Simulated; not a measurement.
Results of a calculation; reference values are marked as such.
Exchange energies: the exact (Fock) value of the Kohn-Sham orbitals and density-functional approximations, in hartree. Species: Ca17+ [He] 2s1; Bi3+ [Hg]. Level of theory: non-relativistic Kohn-Sham, exchange-only PBE, spin-polarised, spherical densities, point nucleus (a radial shooting solver on a logarithmic mesh with Libxc functionals). Every spin shell is full or empty, so the densities are truly spherical. Functionals are evaluated on that one density, not self-consistently.

\begin{tabular}{lrr}
functional & Ca17+ & Bi3+ \\ \hline
exact & -14.0533 & -365.311 \\
LDA & -12.199 & -351.59 \\
PBE & -13.861 & -364.02 \\
PW91 & -13.904 & -365.43 \\
PW86 & -14.099 & -363.80 \\
AM05 & -12.602 & -352.30 \\
SOGGA & -13.240 & -358.77 \\
B86b & -13.986 & -365.26 \\
G96 & -14.031 & -366.97 \\
EV93 & -14.633 & -363.39 \\
APBE & -14.077 & -366.14 \\
revTPSS & -14.083 & -361.99 \\
SCAN & -14.021 & -365.46 \\
Tao-Mo & -14.115 & -362.23 \\
\end{tabular}

Cost: of two timed runs behind this, the shorter needed 0.11 s of wall time and the longer 0.4 s, on one thread of Arm Neoverse N1. The hosts were shared with other jobs, which can slow a run.
